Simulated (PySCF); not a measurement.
**Electron correlation in Am⁺ (americium, charge +1)**

[Rn] 5f7 7s1, high-spin 9S determinant. All numbers are calculated (PySCF 2.14, the spin-free X2C one-electron Hamiltonian (Gaussian nucleus), in cc-pVTZ-X2C). Frozen: [Kr] 4d10 4f14; 34 electrons correlated.

MP2 pair energies summed by pair of shells (mhartree):

```json
{"pair": "5d-5f", "energy": "-257.27", "share (%)": "18.2"}
{"pair": "5f-6p", "energy": "-238.14", "share (%)": "16.8"}
{"pair": "5d-5d", "energy": "-175.89", "share (%)": "12.4"}
{"pair": "5f-5f", "energy": "-134.68", "share (%)": "9.5"}
{"pair": "5d-6p", "energy": "-126.21", "share (%)": "8.9"}
{"pair": "6p-6p", "energy": "-109.89", "share (%)": "7.8"}
{"pair": "5p-5d", "energy": "-84.92", "share (%)": "6.0"}
{"pair": "5f-6s", "energy": "-46.35", "share (%)": "3.3"}
{"pair": "5d-6s", "energy": "-43.76", "share (%)": "3.1"}
{"pair": "5p-5f", "energy": "-36.94", "share (%)": "2.6"}
{"pair": "6s-6p", "energy": "-33.66", "share (%)": "2.4"}
{"pair": "6p-7s", "energy": "-21.70", "share (%)": "1.5"}
{"pair": "5p-5p", "energy": "-20.48", "share (%)": "1.4"}
{"pair": "5s-5d", "energy": "-15.15", "share (%)": "1.1"}
{"pair": "5f-7s", "energy": "-14.89", "share (%)": "1.1"}
{"pair": "5p-6p", "energy": "-14.58", "share (%)": "1.0"}
{"pair": "5s-5p", "energy": "-10.24", "share (%)": "0.7"}
{"pair": "5p-6s", "energy": "-9.12", "share (%)": "0.6"}
{"pair": "5s-5f", "energy": "-5.64", "share (%)": "0.4"}
{"pair": "6s-6s", "energy": "-5.12", "share (%)": "0.4"}
{"pair": "5d-7s", "energy": "-4.27", "share (%)": "0.3"}
{"pair": "5s-5s", "energy": "-1.71", "share (%)": "0.1"}
{"pair": "5s-6p", "energy": "-1.64", "share (%)": "0.1"}
{"pair": "6s-7s", "energy": "-1.15", "share (%)": "0.1"}
{"pair": "5s-6s", "energy": "-0.80", "share (%)": "0.1"}
{"pair": "5p-7s", "energy": "-0.44", "share (%)": "0.0"}
{"pair": "5s-7s", "energy": "-0.04", "share (%)": "0.0"}
```

Total MP2 correlation energy: -1414.7 mhartree.

Same-spin part -580.37 and opposite-spin part -834.28 mhartree; SCS-MP2 scales them by 1/3 and 6/5 to -1194.6 mhartree.

This basis was not built for core-valence correlation, so the inner-shell part is incomplete.

Run time: the PySCF run behind this took 8.5 s of wall time on 2 threads of Arm Neoverse V1. The host was shared with other jobs. Work shared with other runs, such as the integrals, isn't counted.
